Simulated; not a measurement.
Mean bond length (Å) of eight halogen compounds: PBE-D3(BJ) beside PBE0-D3(BJ), computed with an electronic-structure code for isolated molecules in the bases named; differences from unrounded values. The eight are the first of their class met in an unordered collection, after screening for sound electronic states; none was chosen by its value. Each level has its own optimised geometry.

| molecule | basis | PBE0-D3(BJ) | PBE-D3(BJ) | difference |
|---|---|---|---|---|
| [(1R,2S)-2-fluorocyclopropyl]methanol (C4H7FO), SMILES OC[C@H]1C[C@@H]1F | def2-SVP | 1.254 | 1.265 | 0.011 |
| (Z)-1,2-difluoro-1-methoxyethene (C3H4F2O), SMILES CO/C(F)=C/F | def2-SVP | 1.237 | 1.249 | 0.012 |
| C4H4F2O2, SMILES CC1=COC(F)(F)O1 | def2-SVP | 1.280 | 1.293 | 0.013 |
| 5-fluorofuran-3-one (C4H3FO2), SMILES O=C1C=C(F)OC1 | def2-SVP | 1.288 | 1.300 | 0.012 |
| C₅H₉Cl, SMILES C(Cl)C1(CC1)C | def2-SVP | 1.279 | 1.289 | 0.010 |
| C4H7FO2, SMILES C[C@@]1(F)[C@H](O)[C@@H]1O | def2-SVP | 1.256 | (withheld) | (withheld) |
| C₅H₄F₂, SMILES C1C(F)(C=CC=1)F | def2-SVP | 1.297 | (withheld) | (withheld) |
| 1-chloro-1-methylcyclopropane (C4H7Cl), SMILES CC1(Cl)CC1 | def2-SVP | 1.287 | (withheld) | (withheld) |

Task: Fill in the missing entries. (Estimate from the structure and the level; the computed values follow.)

Result: 
- C₅H₄F₂, SMILES C1C(F)(C=CC=1)F, PBE-D3(BJ): 1.307
- C₅H₄F₂, SMILES C1C(F)(C=CC=1)F, difference: 0.011
- 1-chloro-1-methylcyclopropane (C4H7Cl), SMILES CC1(Cl)CC1, PBE-D3(BJ): 1.297
- 1-chloro-1-methylcyclopropane (C4H7Cl), SMILES CC1(Cl)CC1, difference: 0.010
- C4H7FO2, SMILES C[C@@]1(F)[C@H](O)[C@@H]1O, PBE-D3(BJ): 1.268
- C4H7FO2, SMILES C[C@@]1(F)[C@H](O)[C@@H]1O, difference: 0.012

PBE-D3(BJ) lies below PBE0-D3(BJ) in 0 and above it in 8 of the eight; the mean signed difference is 0.011 and the largest 0.013 Å.
